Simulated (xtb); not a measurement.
xtb input:

```bash
xtb mol.xyz --gfn 1 --opt tight --chrg 0 --uhf 0
```
mol.xyz:
```
7

C      1.23448314     0.05287386    -0.04170676
C     -0.00215821    -0.19324077     0.36534248
O     -1.09840245     0.16637655    -0.36650046
H      1.43068242     0.55386564    -0.97988651
H      2.07052958    -0.24969872     0.56997192
H     -0.20832812    -0.69551305     1.30547308
H     -1.89961387    -0.09746483     0.09463082
```

Q: Predict the final energy.

A: -11.04682 Eh (GFN1-xTB).
